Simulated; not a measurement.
Results of a calculation; reference values are marked as such.
Neutral roentgenium, 111 electrons, occupied as [Rn] 5f14 6d10 7p1 (a chosen configuration; the ground configuration is not known). Level of theory: scalar-relativistic Kohn-Sham, RPBE, spin-polarised, spherical densities, finite nucleus; open shells are filled with parallel spins first (spin-orbit coupling, left out, can overturn this in heavy ions); Fermi nuclear charge, rms radius 6.05 fm (estimated from 0.836 A^(1/3) + 0.57 fm) (a radial shooting solver on a logarithmic mesh with Libxc functionals).

Unscreened Slater integrals over Kohn-Sham orbitals (eV). They are taken over the spin-up orbitals.

\begin{tabular}{lr}
integral & value \\ \hline
F0(7p,7p) & 5.5134 \\
F2(7p,7p) & 2.8398 \\
F0(7p,6d) & 7.0252 \\
F2(7p,6d) & 2.0997 \\
G1(7p,6d) & 1.1283 \\
G3(7p,6d) & 0.81498 \\
F0(7p,6p) & 7.2442 \\
F2(7p,6p) & 1.2676 \\
G0(7p,6p) & 0.17017 \\
G2(7p,6p) & 0.23334 \\
F0(7p,5f) & 7.3852 \\
F2(7p,5f) & 0.69349 \\
G2(7p,5f) & 0.13746 \\
G4(7p,5f) & 0.12397 \\
F0(6d,6d) & 13.533 \\
F2(6d,6d) & 7.0528 \\
F4(6d,6d) & 4.6719 \\
F0(6d,6p) & 15.890 \\
F2(6d,6p) & 7.5665 \\
G1(6d,6p) & 8.3496 \\
G3(6d,6p) & 5.2405 \\
F0(6d,5f) & 17.230 \\
F2(6d,5f) & 4.8951 \\
F4(6d,5f) & 2.3929 \\
G1(6d,5f) & 1.6238 \\
G3(6d,5f) & 1.4571 \\
G5(6d,5f) & 1.1752 \\
F0(6p,6p) & 20.420 \\
F2(6p,6p) & 11.182 \\
F0(6p,5f) & 23.976 \\
F2(6p,5f) & 9.6802 \\
G2(6p,5f) & 4.6639 \\
G4(6p,5f) & 3.7177 \\
F0(5f,5f) & 33.638 \\
F2(5f,5f) & 17.150 \\
F4(5f,5f) & 11.440 \\
F6(5f,5f) & 8.5043 \\
\end{tabular}

Derived for the open shells (J is the average intra-shell exchange parameter used in DFT+U). 7p: J = F2/5 = 0.5680 eV.

The calculation behind this took 0.41 s of wall time on one thread (processor not recorded).
